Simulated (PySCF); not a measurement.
C$_{2}$H$_{7}$OSi, charge +1, singlet, at a GFN2-xTB geometry (a state made from the parent by changing its charge), with bond 9-3 at 1.4 times its length; SA2-CASSCF(6,6)/STO-3G in PySCF.

PySCF was given this input:
```python
from pyscf import gto, scf, mcscf
import numpy

mol = gto.Mole()
mol.atom = '''
    C     1.68399275   -0.75627949    0.18662392
    Si   -0.01381638    0.00313002   -0.00052873
    C    -1.71508915   -0.72275243    0.29665424
    O     0.12122389    1.49745351   -0.49249098
    H     1.86753765   -1.08765356    1.20863016
    H     1.80838456   -1.62955485   -0.45361907
    H     2.45673801   -0.03061478   -0.07744533
    H    -2.32074442   -0.70398800   -0.61195803
    H    -2.47987376    0.06509681    1.36069445
    H    -1.67002799   -1.75793249    0.63252440
    H    -0.47030742    2.22048985   -0.70715399
'''
mol.basis = 'sto-3g'
mol.charge = 1
mol.verbose = 4
mol.build()

mf = scf.RHF(mol)
mf.kernel()
mc = mcscf.CASSCF(mf, 6, 6)
mc.fix_spin_(ss=0.0)
mc = mc.state_average_([0.5, 0.5])
mc.kernel()
```

Q: What does PySCF print? Leave out banner, timings and long lists.

A: 
```
PySCF version 2.14.0

[INPUT] verbose = 4
[INPUT] num. atoms = 11
[INPUT] num. electrons = 40
[INPUT] charge = 1
[INPUT] spin (= nelec alpha-beta = 2S) = 0
[INPUT] symmetry False subgroup None
[INPUT] Mole.unit = angstrom
[INPUT] Symbol           X                Y                Z      unit          X                Y                Z       unit  Magmom
[INPUT]  1 C      1.683992750000  -0.756279490000   0.186623920000 AA    3.182285093253  -1.429161109726   0.352668097093 Bohr   0.0
[INPUT]  2 Si    -0.013816380000   0.003130020000  -0.000528730000 AA   -0.026109174233   0.005914880564  -0.000999154894 Bohr   0.0
[INPUT]  3 C     -1.715089150000  -0.722752430000   0.296654240000 AA   -3.241048772713  -1.365804148564   0.560595267291 Bohr   0.0
[INPUT]  4 O      0.121223890000   1.497453510000  -0.492490980000 AA    0.229079951854   2.829777018169  -0.930673071019 Bohr   0.0
[INPUT]  5 H      1.867537650000  -1.087653560000   1.208630160000 AA    3.529134685814  -2.055367346808   2.283979988289 Bohr   0.0
[INPUT]  6 H      1.808384560000  -1.629554850000  -0.453619070000 AA    3.417351546292  -3.079412371457  -0.857215807180 Bohr   0.0
[INPUT]  7 H      2.456738010000  -0.030614780000  -0.077445330000 AA    4.642561998709  -0.057853549564  -0.146350463327 Bohr   0.0
[INPUT]  8 H     -2.320744420000  -0.703988000000  -0.611958030000 AA   -4.385571358913  -1.330344514980  -1.156433076428 Bohr   0.0
[INPUT]  9 H     -2.479873760000   0.065096810000   1.360694450000 AA   -4.686282229895   0.123015142483   2.571339849716 Bohr   0.0
[INPUT] 10 H     -1.670027990000  -1.757932490000   0.632524400000 AA   -3.155895521458  -3.322010951575   1.195297883105 Bohr   0.0
[INPUT] 11 H     -0.470307420000   2.220489850000  -0.707153990000 AA   -0.888752218151   4.196117678877  -1.336327368993 Bohr   0.0

nuclear repulsion = 167.526691269602
number of shells = 21
number of NR pGTOs = 93
number of NR cGTOs = 31
basis = sto-3g
ecp = {}

******** <class 'pyscf.scf.hf.RHF'> ********
method = RHF
initial guess = minao
damping factor = 0
level_shift factor = 0
DIIS = <class 'pyscf.scf.diis.CDIIS'>
diis_start_cycle = 1
diis_space = 8
diis_damp = 0
SCF conv_tol = 1e-09
SCF conv_tol_grad = None
SCF max_cycles = 50
direct_scf = True
direct_scf_tol = 1e-13
Set gradient conv threshold to 3.16228e-05
Initial guess from minao.
init E= -438.271927822131
  HOMO = -0.305330689402053  LUMO = 0.0775039502581758  gap/eV = 10.41746
cycle= 1 E= -438.026620549581  delta_E= 0.245  |g|= 0.429  |ddm|=  3.7
  HOMO = -0.513599771455494  LUMO = -0.053252006329661  gap/eV = 12.52670
cycle= 2 E= -438.088385004554  delta_E= -0.0618  |g|= 0.198  |ddm|= 0.874
  HOMO = -0.582249672546394  LUMO = -0.0411051072748077  gap/eV = 14.72529
cycle= 3 E= -438.100964330019  delta_E= -0.0126  |g|= 0.0296  |ddm|= 0.285
  HOMO = -0.585741809555084  LUMO = -0.0342931392400773  gap/eV = 15.00568
cycle= 4 E= -438.10144548458  delta_E= -0.000481  |g|= 0.00437  |ddm|= 0.0679
  HOMO = -0.584782685246131  LUMO = -0.0346452977887823  gap/eV = 14.97000
cycle= 5 E= -438.101453936524  delta_E= -8.45e-06  |g|= 0.000956  |ddm|= 0.00807
  HOMO = -0.584965766002976  LUMO = -0.0348235268777856  gap/eV = 14.97013
cycle= 6 E= -438.101454560159  delta_E= -6.24e-07  |g|= 0.000268  |ddm|= 0.00203
  HOMO = -0.584949441769141  LUMO = -0.034748440684781  gap/eV = 14.97173
cycle= 7 E= -438.101454608989  delta_E= -4.88e-08  |g|= 5.14e-05  |ddm|= 0.000659
  HOMO = -0.584944185083396  LUMO = -0.0347404724405534  gap/eV = 14.97181
cycle= 8 E= -438.101454610882  delta_E= -1.89e-09  |g|= 1.44e-05  |ddm|= 0.000123
  HOMO = -0.584945028836514  LUMO = -0.0347428124399907  gap/eV = 14.97176
cycle= 9 E= -438.101454611088  delta_E= -2.06e-10  |g|= 4.43e-06  |ddm|= 4.56e-05
  HOMO = -0.584945096409437  LUMO = -0.034743447759123  gap/eV = 14.97175
Extra cycle  E= -438.101454611106  delta_E= -1.77e-11  |g|= 2.19e-06  |ddm|= 1.03e-05
converged SCF energy = -438.101454611106

******** <class 'pyscf.mcscf.addons.StateAverageCASSCF'> ********
CAS (3e+3e, 6o), ncore = 17, nvir = 8
max_cycle_macro = 50
max_cycle_micro = 4
conv_tol = 1e-07
conv_tol_grad = None
orbital rotation max_stepsize = 0.02
orbital rotation threshold for CI restart = 0.01
augmented hessian ah_max_cycle = 30
augmented hessian ah_conv_tol = 1e-12
augmented hessian ah_linear dependence = 1e-14
augmented hessian ah_level shift = 1e-08
augmented hessian ah_start_tol = 2.5
augmented hessian ah_start_cycle = 3
augmented hessian ah_grad_trust_region = 3
kf_trust_region = 3
kf_interval = 4
ci_response_space = 4
ci_grad_trust_region = 3
with_dep4 0
natorb = False
canonicalization = True
sorting_mo_energy = False
ao2mo_level = 2
internal_rotation = False
******** <class 'pyscf.mcscf.addons.StateAverageSpinPenaltyFCISolver'> ********
max. cycles = 50
conv_tol = 1e-08
davidson only = True
linear dependence = 1e-12
level shift = 0.001
max iter space = 12
nroots = 2
pspace_size = 400
spin = None
State-average over 2 states with weights [0.5, 0.5]
CASCI E = -438.004981816875  S^2 = 0.0000000
Set conv_tol_grad to 0.000316228
macro iter   1 ( 21 JK    4 micro), CASSCF E = -438.040866755716  dE = -3.58849388e-02  S^2 = 0.0000000
               |grad[o]|=0.104  |ddm|=  0.1  |maxRot[o]|= 0.31
macro iter   2 ( 21 JK    4 micro), CASSCF E = -438.051638423644  dE = -1.07716679e-02  S^2 = 0.0000000
               |grad[o]|=0.0483  |ddm|=0.0273  |maxRot[o]|=0.309
macro iter   3 ( 20 JK    4 micro), CASSCF E = -438.053628939006  dE = -1.99051536e-03  S^2 = 0.0000000
               |grad[o]|=0.0174  |ddm|=0.0126  |maxRot[o]|=0.143
macro iter   4 ( 17 JK    4 micro), CASSCF E = -438.053897393031  dE = -2.68454025e-04  S^2 = 0.0000000
               |grad[o]|=0.00392  |ddm|=0.00418  |maxRot[o]|=0.0397
macro iter   5 (  9 JK    3 micro), CASSCF E = -438.053906230003  dE = -8.83697197e-06  S^2 = 0.0000000
               |grad[o]|=0.000737  |ddm|=0.000369  |maxRot[o]|=0.0102
macro iter   6 (  1 JK    1 micro), CASSCF E = -438.053906230327  dE = -3.24348548e-10  S^2 = 0.0000000
               |grad[o]|=2.69e-05  |ddm|=7.91e-06  |maxRot[o]|=    0
1-step CASSCF converged in   6 macro ( 89 JK  20 micro) steps
CASSCF canonicalization
Density matrix diagonal elements [1.89818583 1.77028714 1.67491096 0.5554361  0.02875486 0.0724251 ]
CASSCF energy = -438.053906230327
CASCI E = -438.053906230327  E(CI) = -9.65953362201930  S^2 = 0.0000000
CASCI state-averaged energy = -438.053906230327
CASCI energy for each state
  State 0 weight 0.5  E = -438.158751195735 S^2 = 0.0000000
  State 1 weight 0.5  E = -437.94906126492 S^2 = 0.0000000
```
